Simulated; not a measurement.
Stepwise reaction of `CC1=CC(C(F)(F)F)=[O+][Ti-]([OH])([Cl])([Cl])[O]1` with hydrogen fluoride, as a gas-phase model of exchange steps in deposition or etching. ΔE in kJ/mol.

Computed with an electronic-structure code on PBE0-D4/def2-TZVP structures; ΔE is electronic, products minus reactants. CBS: MP2 limit from def2 TZ/QZ plus the TZ coupled-cluster correction, frozen cores. This one scheme is used for every species. Functionals use def2-TZVPP. B3LYP here is the variant with VWN-RPA as its local correlation; programs differ in this. For Ti outer-core shells are correlated without core-valence functions, which leaves a few kJ/mol of doubt a bond. Scalar relativity is left out up to krypton. One conformer a species, not always the lowest.

| step | reaction | PBE-D4 | B3LYP-D4 | ωB97M-V | CCSD(T)/CBS |
| --- | --- | --- | --- | --- | --- |
| 1 | `CC1=CC(C(F)(F)F)=[O+][Ti-]([OH])([Cl])([Cl])[O]1` + H–F → `CC1=CC(C(F)(F)F)=[O+][Ti-]([OH])([F])([Cl])[O]1` + HCl | -26.5 | -27.5 | -32.5 | -17.1 |
| 2 | `CC1=CC(C(F)(F)F)=[O+][Ti-]([OH])([F])([Cl])[O]1` + H–F → `CC1=CC(C(F)(F)F)=[O+][Ti-]([OH])([F])([F])[O]1` + HCl | -20.2 | -20.8 | -24.8 | -12.7 |

**Question.** By hand: ΔE of the 2 steps together at CCSD(T)/CBS.

**Answer.** (-17.1) + (-12.7) = -29.8 kJ/mol, or -14.9 kJ/mol a step.

In ΔE the steps differ by no more than 4.4 kJ/mol. All are downhill at CCSD(T)/CBS. PBE-D4 differs from CCSD(T)/CBS by -9.4 to -7.5 kJ/mol a step. Isolated molecules leave out the surface, adducts and barriers. Largest T1 diagnostic: 0.021.

Wall-clock times of runs on species here (2 to 19 atoms): PBE0-D4/def2-TZVP vibrational analysis (2 runs), 1.2 to 1.5 s each on 2 threads; CCSD(T)/def2-TZVPP single point (5 runs), 0.25 s to 1.8 min each on 2 to 11 threads, plus one NVIDIA H100 GPU for 3 of the runs. The processor was AMD EPYC 7R13 (where recorded). Some hosts were shared with other jobs. The program was a development build.
